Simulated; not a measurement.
A set of 12 reactions (ligand exchange), with CCSD(T)/CBS values in kJ/mol:

```csv
reaction,ΔE
`[SiH3]S[SiH2]Cl` + `N=C(N)O` → `N/C(O)=N\[SiH3]` + `S[SiH2]Cl`,-1.7
`N=C([SiH3])O[SiH3]` + `O[Si](O)(Cl)Cl` → `O[Si](Cl)(Cl)O[SiH3]` + `N=C(O)[SiH3]`,-23.2
`B[SiH]1CO1` + `N[SiH3]` → `[SiH3]N[SiH]1CO1` + BH₃,-93.9
`N#[C][Al]([Cl])[Cl]` + HBr → `[Cl][Al]([Cl])[Br]` + `C#N`,-97.4
`CN(C)B[SiH3]` + `FBN[SiH3]` → `FBN([SiH3])[SiH3]` + `BN(C)C`,-63.6
`BC(O)[SiH3]` + `C[Si](O)(O)Br` → `C[Si](O)(Br)O[SiH3]` + `BCO`,-107.8
`[SiH3][GeH2][B](Cl)Cl` + `[CH3][In]([OH])[F]` → `[CH3][In]([F])[O][SiH3]` + `Cl[B](Cl)[GeH3]`,-81.6
`BCCCCl` + `[OH][AlH][OH]` → `B[O][AlH][OH]` + `CCCCl`,-141.9
`N[SiH2][O][GeH2][NH2]` + `O[SiH2][SiH3]` → `N[SiH2]O[SiH2][SiH3]` + `[NH2][GeH2][OH]`,1.5
`[AlH2]/[CH]=C/B[SiH3]` + `N=C=CN` → `N=C=CNB[SiH3]` + `C=[CH][AlH2]`,-141.1
`BC1[SiH2][Se]1` + `C[NH][GeH3]` → `B[N](C)[GeH3]` + `C1[SiH2][Se]1`,-116.8
`F[SiH2]C(F)[SiH3]` + `OBS` → `F[SiH2]OBS` + `FC[SiH3]`,-118.9
```

Gas-phase electronic energies from the program, PBE0-D4/def2-TZVP geometries. CCSD(T)/CBS is the MP2 limit (def2-TZVPP, def2-QZVPP) plus CCSD(T) − MP2 in def2-TZVPP, frozen cores. This one scheme is used for every species. Double bonds are as drawn, so ΔE can hold a change between cis and trans. DFT in def2-TZVPP. B3LYP here is the variant with VWN-RPA as its local correlation; programs differ in this. Elements past krypton have def2 core potentials. For Br, Ge, In, Se outer-core shells are correlated without core-valence functions, which leaves a few kJ/mol of doubt a bond. Scalar relativity is left out up to krypton. Each species was taken in one conformer, which may not be the lowest. Close contacts that the SMILES don't draw, and that count in the energies: O···B 1.68 Å in `BCO`.

Give the mean, mean absolute and largest difference (level minus CCSD(T)/CBS, kJ/mol) for: PBE0-D4, B3LYP-D4, ωB97X-V, B2PLYP, r2SCAN, PBE0, B3LYP, MP2/def2-TZVPP, SCS-MP2/def2-TZVPP, CCSD/def2-TZVPP, CCSD(T)/def2-TZVPP, HF/def2-QZVPP, SCS-MP2/def2-QZVPP, MP2/CBS(def2). (Best estimate.)

Computed: 
| level | mean | mean absolute | largest |
| --- | --- | --- | --- |
| PBE0-D4 | 6.1 | 6.2 | 16.7 |
| B3LYP-D4 | -0.2 | 3.5 | -7.4 |
| ωB97X-V | 0.7 | 1.6 | -3.3 |
| B2PLYP | -1.7 | 3.3 | -7.8 |
| r2SCAN | 3.0 | 4.5 | 15.8 |
| PBE0 | 6.4 | 6.6 | 20.5 |
| B3LYP | 0.3 | 5.1 | 12.5 |
| MP2/def2-TZVPP | -2.7 | 3.7 | -9.3 |
| SCS-MP2/def2-TZVPP | -4.4 | 5.6 | -11.1 |
| CCSD/def2-TZVPP | -1.9 | 3.0 | -5.8 |
| CCSD(T)/def2-TZVPP | -0.4 | 2.2 | 6.2 |
| HF/def2-QZVPP | -11.9 | 13.2 | -36.4 |
| SCS-MP2/def2-QZVPP | -4.5 | 4.9 | -11.5 |
| MP2/CBS(def2) | -2.4 | 3.1 | -9.6 |

The largest T1 diagnostic in the set is 0.018, for `B[SiH]1CO1` (customary mark 0.02).

CCSD(T)/CBS is a level of theory with its own doubt, and the functionals carry their triple-zeta basis error, so these figures describe this set and don't rank the functionals.

Wall times of runs on species here (2 to 15 atoms): PBE0-D4/def2-TZVPP single point (48 runs), 0.3 to 14 s each on 2 to 4 threads, plus one NVIDIA H100 GPU for 5 of the runs; CCSD(T)/def2-QZVPP single point (5 runs), 3.6 to 49 s each on 2 to 4 threads; PBE0-D4/def2-TZVP relaxation (48 runs), 1.3 s to 2.5 min each on 2 to 4 threads, plus one NVIDIA H100 GPU for 8 of the runs; PBE0-D4/def2-TZVP vibrational analysis (32 runs), 3.5 s to 5 min each on 2 to 4 threads, plus one NVIDIA H100 GPU for 3 of the runs. They ran on various AMD EPYC, Arm Neoverse and Intel Xeon processors (where recorded). Some hosts and some GPUs were shared, so the times are rough. The program was a development build.
